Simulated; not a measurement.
A set of 12 reactions (substitution), with CCSD(T)/CBS values in kJ/mol:

```csv
reaction,ΔE
`[GeH3][CH]1O[SiH2]O1` + HCl → `ClC1O[SiH2]O1` + GeH₄,11.6
`C=C(Cl)OC` + NH₃ → `C=C(N)OC` + HCl,-29.8
`C=CS` + `C=C(N)S` → `C=CNC(=C)S` + H₂S,-4.2
`CSC1(F)CO1` + HCl → `FC1(Cl)CO1` + CH₃SH,30.5
`O=CB(F)F` + `O=C(S)[SeH]` → `O=C[Se]C(=O)S` + `FBF`,-12.6
`NC(O)O[SiH3]` + H₂S → `NC(S)O[SiH3]` + H₂O,6.1
`OC(Cl)Br` + HI → `OC(Cl)I` + HBr,-7.1
`BCSC[SiH3]` + `C[SiH2]N` → `BCN[SiH2]C` + `[SiH3]CS`,38.1
`CC(C)c1cccc(O)c1` + `[OH][Sn][OH]` → `CC(C)[O][Sn][OH]` + `Oc1ccccc1`,52.0
`CC(O)(O)F` + `C=N` → `C=NC(C)(O)F` + H₂O,-2.3
`FC(F)=[CH][AlH2]` + CH₃OH → `CO/C(F)=[CH]/[AlH2]` + H–F,-30.9
`[AlH2][CH2][CH2][GeH3]` + HBr → `[GeH3][CH2]CBr` + `[AlH3]`,33.3
```

Calculated with an electronic-structure code (gas phase, PBE0-D4/def2-TZVP geometries, no zero-point term in ΔE). CCSD(T)/CBS is the MP2 limit (def2-TZVPP, def2-QZVPP) plus CCSD(T) − MP2 in def2-TZVPP, frozen cores. This one scheme is used for every species. DFT in def2-TZVPP. B3LYP here is the variant with VWN-RPA as its local correlation; programs differ in this. Elements past krypton have def2 core potentials. For Br, Ge, I, Se, Sn outer-core shells are correlated without core-valence functions, which leaves a few kJ/mol of doubt a bond. Scalar relativity is left out up to krypton. Each species was taken in one conformer, which may not be the lowest.

Question: Give the mean, mean absolute and largest difference (level minus CCSD(T)/CBS, kJ/mol) for: PBE-D4, r2SCAN-D4, PBE0-D4, B3LYP-D4, ωB97X-V, ωB97M-V, r2SCAN, PBE0, HF/def2-TZVPP, SCS-MP2/def2-TZVPP, CCSD/def2-TZVPP, HF/def2-QZVPP, MP2/def2-QZVPP, SCS-MP2/def2-QZVPP. (An estimate is asked.)

Answer: Computed: 
```tsv
level	mean	mean absolute	largest
PBE-D4	-3.0	5.6	-18.1
r2SCAN-D4	-1.7	5.9	-14.1
PBE0-D4	-1.5	4.8	-9.6
B3LYP-D4	-2.2	5.3	-11.2
ωB97X-V	0.4	6.1	10.6
ωB97M-V	0.9	5.1	7.8
r2SCAN	-1.5	6.4	-13.2
PBE0	-0.7	6.1	-12.0
HF/def2-TZVPP	2.4	14.5	28.2
SCS-MP2/def2-TZVPP	0.2	2.6	-5.3
CCSD/def2-TZVPP	1.7	4.9	11.2
HF/def2-QZVPP	2.2	14.4	27.4
MP2/def2-QZVPP	-1.1	3.7	9.5
SCS-MP2/def2-QZVPP	-0.1	1.4	-4.4
```

The largest T1 diagnostic in the set is 0.018, for `[OH][Sn][OH]` (customary mark 0.02).

CCSD(T)/CBS is a level of theory with its own doubt, and the functionals carry their triple-zeta basis error, so these figures describe this set and don't rank the functionals.

Wall times of runs on species here (2 to 22 atoms): PBE-D4/def2-TZVPP single point (43 runs), 0.2 to 6.5 s each on 2 to 4 threads, plus one NVIDIA H100 GPU for 3 of the runs; B97M-V/def2-TZVPP single point (32 runs), 0.45 to 14 s each on 2 to 4 threads, plus one NVIDIA H100 GPU for 2 of the runs; CCSD(T)/def2-QZVPP single point (14 runs), 0.75 s to 5.6 min each on 2 to 4 threads; CCSD(T)/def2-TZVPP single point (43 runs), 0.25 s to 18 min each on 2 to 4 threads, plus one NVIDIA H100 GPU for 4 of the runs. They ran on various AMD EPYC, Arm Neoverse and Intel Xeon processors (where recorded). Some hosts and some GPUs were shared with other jobs. The program was a development build.
